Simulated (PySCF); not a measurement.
# A survey of $^{29}$Si NMR shifts

[PySCF: shielding tensors at PBE0/pcSseg-1 (GIAO); geometry from GFN2-xTB; one averaged value for each set of equivalent atoms; isolated molecule; one conformer; no relativistic terms]

Shieldings were converted by a linear fit to measured shifts: $^{29}$Si (scatter 8.9 ppm rms, 25.8 ppm with the 6 outliers that the fit left out vs TMS, solution or neat liquid). A few per cent of atoms miss by over 2 rms, more outside the fitted compound classes.

Task: Give the $^{29}$Si shifts of `C=N[C@@H](OC)[Si@@H](N)O[SiH3]`, `C#C[C@H]1[SiH2][C@@H]([SiH2]CC)[SiH2]1`, `CN(C)[SiH2]C[SiH2]Cl`, `C=C[SiH2]/C=C(/C=C)[SiH2][SiH3]`, `OC[C@@H]([SiH3])C[SiH2]C[SiH3]`, `C=C(C)[Si@H]1[SiH2]C=CC[SiH2]1`, `CC(C)N([SiH3])[SiH2]Cl`.

Result: 
```csv
compound,environment,δ (ppm)
[CH2:1]=[N:2][C@@H:3]([O:4][CH3:5])[Si@@H:6]([NH2:7])[O:8][SiH3:9],"Si6: silicon bonded to C, N, O, H",-40.7
[CH2:1]=[N:2][C@@H:3]([O:4][CH3:5])[Si@@H:6]([NH2:7])[O:8][SiH3:9],"Si9: silicon bonded to O, 3 H",-44.2
[CH:1]#[C:2][C@H:3]1[SiH2:4][C@@H:5]([SiH2:6][CH2:7][CH3:8])[SiH2:9]1,"Si4/9: silicon bonded to 2 C, 2 H, in a 4-membered ring (×2)",-25.4
[CH:1]#[C:2][C@H:3]1[SiH2:4][C@@H:5]([SiH2:6][CH2:7][CH3:8])[SiH2:9]1,"Si6: silicon bonded to 2 C, 2 H",-37.2
[CH3:1][N:2]([CH3:3])[SiH2:4][CH2:5][SiH2:6][Cl:7],"Si6: silicon bonded to C, Cl, 2 H",-22.1
[CH3:1][N:2]([CH3:3])[SiH2:4][CH2:5][SiH2:6][Cl:7],"Si4: silicon bonded to C, N, 2 H",-31.4
[CH2:1]=[CH:2][SiH2:3]/[CH:4]=[C:5](/[CH:6]=[CH2:7])[SiH2:8][SiH3:9],"Si3: silicon bonded to 2 C, 2 H",-51.1
[CH2:1]=[CH:2][SiH2:3]/[CH:4]=[C:5](/[CH:6]=[CH2:7])[SiH2:8][SiH3:9],"Si8: silicon bonded to C, Si, 2 H",-81.0
[CH2:1]=[CH:2][SiH2:3]/[CH:4]=[C:5](/[CH:6]=[CH2:7])[SiH2:8][SiH3:9],"Si9: silicon bonded to Si, 3 H",-100.8
[OH:1][CH2:2][C@@H:3]([SiH3:4])[CH2:5][SiH2:6][CH2:7][SiH3:8],"Si6: silicon bonded to 2 C, 2 H",-41.3
[OH:1][CH2:2][C@@H:3]([SiH3:4])[CH2:5][SiH2:6][CH2:7][SiH3:8],"Si4: silicon bonded to C, 3 H",-67.4
[OH:1][CH2:2][C@@H:3]([SiH3:4])[CH2:5][SiH2:6][CH2:7][SiH3:8],"Si8: silicon bonded to C, 3 H",-68.3
[CH2:1]=[C:2]([CH3:3])[Si@H:4]1[SiH2:5][CH:6]=[CH:7][CH2:8][SiH2:9]1,"Si4: silicon bonded to C, 2 Si, H, in a 6-membered ring",-72.4
[CH2:1]=[C:2]([CH3:3])[Si@H:4]1[SiH2:5][CH:6]=[CH:7][CH2:8][SiH2:9]1,"Si9: silicon bonded to C, Si, 2 H, in a 6-membered ring",-73.6
[CH2:1]=[C:2]([CH3:3])[Si@H:4]1[SiH2:5][CH:6]=[CH:7][CH2:8][SiH2:9]1,"Si5: silicon bonded to C, Si, 2 H, in a 6-membered ring",-86.6
[CH3:1][CH:2]([CH3:3])[N:4]([SiH3:5])[SiH2:6][Cl:7],"Si6: silicon bonded to Cl, N, 2 H",-28.2
[CH3:1][CH:2]([CH3:3])[N:4]([SiH3:5])[SiH2:6][Cl:7],"Si5: silicon bonded to N, 3 H",-48.6
```

Time and hardware: 7 timed runs behind this (PBE0/pcSseg-1 NMR shielding; inputs of 19 to 24 atoms) took 35 s to 2.2 min of wall time each (median 1.8 min), on one thread of Arm Neoverse N1 or Arm Neoverse V2. The hosts were shared with other jobs, which can slow a run.
